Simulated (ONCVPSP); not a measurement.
## fermium (Fm): ONCV pseudisation with PBE, fully relativistic reference atom.

ONCVPSP 4.0.1 input, shortened (lines: element, Z, core and valence counts, functional; n l f; lmax; l rc ep ncon nbas qcut; lloc lpopt rc5 dvloc0; l nproj debl; icmod fcfact rcfact), PBE, fully relativistic:

```
  Fm 100.00   13    4        4      upf
    1    0    2.00
    2    0    2.00
    2    1    6.00
    3    0    2.00
    3    1    6.00
    3    2   10.00
    4    0    2.00
    4    1    6.00
    4    2   10.00
    4    3   14.00
    5    0    2.00
    5    1    6.00
    5    2   10.00
    5    3   12.00
    6    0    2.00
    6    1    6.00
    7    0    1.50
    3
    0    2.10    0.00    3    7    5.90
    1    1.95    0.00    3    8    6.20
    2    2.05    0.31    4    8    4.90
    3    1.00    0.00    4    8   10.50
    4    5    0.70    0.00
    0    3    1.40
    1    3    3.80
    2    2    0.40
    3    2    0.80
    3    1.75    1.70
```

Open shells are filled in proportion to 2j + 1.

(1) Is a potential produced?

## Answers

(1) No. ONCVPSP 4.0.1 stopped with "oncvpsp_r: lschvkbb convergence ERROR, n= 4 l= 3": the bound-state solver with the separable projectors failed.

Cost: the ONCVPSP run behind this lasted 3.7 s of wall time on one thread (processor not recorded).
